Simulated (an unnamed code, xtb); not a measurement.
One start relaxed at several levels (xtb for GFN2-xTB, else the unnamed code in def2-SVP; the unnamed code runs restricted): O4Si4, start arrangement: cube, atoms in the order Si-O-Si-O-Si-O-Si-O.

```xyz
8

Si     0.6153    -1.3872    -0.2451
O      0.5217    -0.0814    -1.4437
Si    -1.1639     0.2245    -0.9788
O     -1.0702    -1.0814     0.2198
Si    -0.5217     0.0814     1.4437
O     -0.6153     1.3872     0.2451
Si     1.0702     1.0814    -0.2198
O      1.1639    -0.2245     0.9788
```
Charge 0, spin multiplicity 1.

The start has about Td symmetry, which a relaxation tends to keep; saddle points are then followed down their imaginary modes, and whether a run stops on one can hang on numerical noise. Bonds are judged by distance (1.2 times the sum of covalent radii, 1.32 for bridging hydrogen, 1.5 where pieces are held stiffly; atoms across a flat four-ring of two O, N, S or halogen bridges, and doubly bridged s-block atoms, are not joined).

```json
[
 {"level": "GFN2-xTB", "first stationary point": "saddle of order 3, 203i, 203i, 203i cm⁻¹", "lowering from it (kcal/mol)": "69.4", "final structure": "three-dimensional, 8 bonds (4 O with 2 neighbours, 4 Si with 2 neighbours)", "point group": "D2d", "O–Si bonds (Å)": "1.635", "lowest mode (cm⁻¹)": "65", "rough cost (core-s, shared machine)": "-"},
 {"level": "PBE", "first stationary point": "minimum", "lowering from it (kcal/mol)": "0.0", "final structure": "network as at the start; three-dimensional, 12 bonds (4 O with 3 neighbours, 4 Si with 3 neighbours)", "point group": "Td", "O–Si bonds (Å)": "1.883", "lowest mode (cm⁻¹)": "274", "rough cost (core-s, shared machine)": "100"},
 {"level": "PBE0", "first stationary point": "minimum", "lowering from it (kcal/mol)": "0.0", "final structure": "network as at the start; three-dimensional, 12 bonds (4 O with 3 neighbours, 4 Si with 3 neighbours)", "point group": "Td", "O–Si bonds (Å)": "1.859", "lowest mode (cm⁻¹)": "291", "rough cost (core-s, shared machine)": "200"}
]
```

The multiplicity was held at 1; other spin states were not compared, and one may lie lower.
PBE: Another start of this set ends 11.1 kcal/mol lower at this level (three-dimensional, 8 bonds (4 O with 2 neighbours, 4 Si with 2 neighbours); D2d).
PBE0: Another start of this set ends 9.01 kcal/mol lower at this level (three-dimensional, 8 bonds (4 O with 2 neighbours, 4 Si with 2 neighbours); D2d).
